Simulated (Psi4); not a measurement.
Psi4 was given this input:
```
memory 2 GB

molecule mol {
0 1
  C    -2.833808    0.055998    0.304704
  C    -1.700696   -0.442310   -0.184949
  C    -0.404621    0.105109    0.118562
  C     0.741228   -0.393694   -0.372648
  C     1.996255    0.153798   -0.065296
  N     3.026430    0.596193    0.181576
  H    -2.835647    0.908684    0.963876
  H    -3.793142   -0.368474    0.065148
  H    -1.720728   -1.299626   -0.845682
  H    -0.375821    0.962696    0.778695
  H     0.750186   -1.250034   -1.035301
}

set basis def2-sv(p)
set reference rhf
set freeze_core true

energy('mp2')
print_variables()
```

Task: Give the total energy at the level Psi4 with MP2/def2-SV(P).

Result: -247.2175 Eh

Task: Give the MP2 correlation energy at the level MP2/def2-SV(P).

Result: -0.7637 Eh

Task: Predict the number of basis functions from MP2/def2-SV(P).

Result: 94

Task: What nuclear repulsion energy does MP2/def2-SV(P) give?

Result: 179.5553 Eh
